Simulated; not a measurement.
Total energies of Co(sacsac)3 (C15H21CoS6) from the program at PBE0-D4/def2-TZVP, gas phase (1 Eh = 27.2114 eV = 2625.5 kJ/mol). The reference geometry is relaxed at PBE-D4/def2-SVP.

```
                 state                    geometry  energy (Eh)
      charge 0 singlet                   reference  -4354.84507
      charge 1 doublet                   reference  -4354.59335
      charge 1 doublet  relaxed at PBE-D4/def2-SVP  -4354.59783
     charge -1 doublet                   reference  -4354.89715
      charge 0 triplet  relaxed at PBE-D4/def2-SVP  -4354.81443
free Co atom (quartet)                           –  -1382.49072
 free S atom (triplet)                           –   -397.97371
 free C atom (triplet)                           –    -37.80537
 free H atom (doublet)                           –     -0.50104
```

Single mean-field runs in def2-TZVP are fitted with def2-universal-jkfit.

Work out the vertical ionisation energy to the doublet.

E(charge 1 doublet) − E(charge 0 singlet) = -4354.59335 − (-4354.84507) = 0.25172 Eh = 6.85 eV. For comparison, −ε of the highest occupied level is 5.66 eV at this level, 1.19 eV less.

Work out the vertical electron affinity, to the doublet.

E(charge 0 singlet) − E(charge -1 doublet) = -4354.84507 − (-4354.89715) = 0.05208 Eh = 1.42 eV. The basis lacks diffuse functions, which makes affinities too small.

Give the fundamental gap IE − EA, the Mulliken electronegativity (IE + EA)/2 and the hardness (IE − EA)/2.

From the values in Eh: IE − EA = 0.25172 − 0.05208 = 0.19964 Eh = 5.43 eV; (IE + EA)/2 = 4.13 eV; (IE − EA)/2 = 2.72 eV. The HOMO–LUMO gap of the same run is 3.20 eV, 2.23 eV smaller than the fundamental gap.

How much does the charge 1 doublet relax, and what is the adiabatic ionisation energy?

Relaxation: -4354.59335 − (-4354.59783) = 0.00448 Eh = 0.12 eV. Adiabatic ionisation energy: 0.24724 Eh = 6.73 eV, without zero-point energy. 

Which of the charge 0 states is lowest, and how far above it are the others?

The singlet. triplet: -4354.81443 − (-4354.84507) = 0.03064 Eh = 80.4 kJ/mol. A quintet, which d6 allows, wasn't run and may lie lower.

What is the binding energy per atom against free atoms?

Atoms: 1 × (-1382.49072) + 6 × (-397.97371) + 15 × (-37.80537) + 21 × (-0.50104) = -4347.93537 Eh. Binding: -4347.93537 − (-4354.84507) = 6.90970 Eh = 188.02 eV, or 4.37 eV for each of 43 atoms (no zero-point energy, no counterpoise term).

At PBE0-D4/def2-TZVP the charge 0 triplet is spin-contaminated (final ⟨S²⟩ up to 2.13, 2.00 for a pure state).

Run times: 5 timed runs behind this (PBE0-D4/def2-TZVP single point; inputs of 43 atoms) took 11 to 27 s of wall time each (median 14 s), on one NVIDIA H100 GPU, with 2 threads of AMD EPYC 7R13. Launch command: `dft run in.yaml --threads 2 --pin off --events-out ev --progress --plain --max-ram 20480MiB --backend cuda --devices 0, --max-vram 18GiB`. The hosts and some GPUs were shared, so the times are rough. The program was a development build.
